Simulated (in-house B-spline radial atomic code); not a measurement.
Orbital energies and mean radii along the 58-electron series, configuration [Kr] 4d10 4f12. The effective charge is n√(-2ε), a non-relativistic measure. Computed with a radial B-spline atomic code at the basis-set limit: Dirac-Hartree-Fock, average of the configuration, finite nuclei.

For ions that NIST doesn't list, the configuration is carried over from the isoelectronic series.

```csv
ion,Z,energy of 4f5/2 (Eh),mean radius of 4f5/2 (bohr),energy of 4p3/2 (Eh),mean radius of 4p3/2 (bohr),energy of 3d5/2 (Eh),mean radius of 3d5/2 (bohr),energy of 4d3/2 (Eh),mean radius of 4d3/2 (bohr),effective charge of 4f5/2
No44+,102,-83.228,0.27401,-113.08,0.29632,-238.51,0.12342,-101.27,0.28733,51.607
Lr45+,103,-86.631,0.26956,-117.1,0.29215,-245.76,0.12196,-105.09,0.28299,52.652
Rf46+,104,-90.098,0.26525,-121.19,0.28808,-253.11,0.12054,-108.97,0.27876,53.695
Db47+,105,?,?,?,?,?,?,?,?,?
Sg48+,106,-97.224,0.25705,-129.6,0.28025,-268.14,0.11778,-116.96,0.27065,55.778
Bh49+,107,-100.88,0.25314,-133.91,0.27648,-275.83,0.11645,-121.05,0.26676,56.818
Hs50+,108,?,?,?,?,?,?,?,?,?
Mt51+,109,-108.4,0.24567,-142.74,0.2692,-291.52,0.11387,-129.46,0.25927,58.895
Ds52+,110,-112.25,0.2421,-147.27,0.26569,-299.53,0.11262,-133.78,0.25566,59.933
Rg53+,111,-116.16,0.23863,-151.87,0.26226,-307.64,0.1114,-138.16,0.25215,60.969
Cn54+,112,-120.15,0.23526,-156.55,0.25891,-315.87,0.1102,-142.62,0.24872,62.005
Fl56+,114,-128.3,0.2288,-166.11,0.25244,-332.65,0.10788,-151.75,0.24212,64.075
Mc57+,115,?,?,?,?,?,?,?,?,?
Lv58+,116,-136.71,0.22269,-175.98,0.24625,-349.86,0.10565,-161.18,0.23582,66.142
Ts59+,117,-141.01,0.21975,-181.02,0.24326,-358.63,0.10457,-166,0.23278,67.175
Og60+,118,-145.38,0.21689,-186.14,0.24033,-367.51,0.10351,-170.89,0.22981,68.207
```

Task: Fill in the row of Db47+.

Result: energy of 4f5/2 (Eh): -93.629; mean radius of 4f5/2 (bohr): 0.26108; energy of 4p3/2 (Eh): -125.36; mean radius of 4p3/2 (bohr): 0.28412; energy of 3d5/2 (Eh): -260.57; mean radius of 3d5/2 (bohr): 0.11914; energy of 4d3/2 (Eh): -112.93; mean radius of 4d3/2 (bohr): 0.27465; effective charge of 4f5/2: 54.737.

Task: Fill in the row of Hs50+.

Result: energy of 4f5/2 (Eh): -104.61; mean radius of 4f5/2 (bohr): 0.24935; energy of 4p3/2 (Eh): -138.29; mean radius of 4p3/2 (bohr): 0.2728; energy of 3d5/2 (Eh): -283.62; mean radius of 3d5/2 (bohr): 0.11515; energy of 4d3/2 (Eh): -125.22; mean radius of 4d3/2 (bohr): 0.26296; effective charge of 4f5/2: 57.857.

Task: Fill in the row of Mc57+.

Result: energy of 4f5/2 (Eh): -132.47; mean radius of 4f5/2 (bohr): 0.2257; energy of 4p3/2 (Eh): -171.01; mean radius of 4p3/2 (bohr): 0.24931; energy of 3d5/2 (Eh): -341.2; mean radius of 3d5/2 (bohr): 0.10675; energy of 4d3/2 (Eh): -156.43; mean radius of 4d3/2 (bohr): 0.23893; effective charge of 4f5/2: 65.109.

Task: How does the screening of 4f5/2 change?

Result: Z less the effective charge goes from 50.39 at Z = 102 to 49.79 at Z = 118.

Time and hardware: 16 timed runs behind this took 0.53 to 1.5 s of wall time each (median 0.77 s), on one thread (processor not recorded).
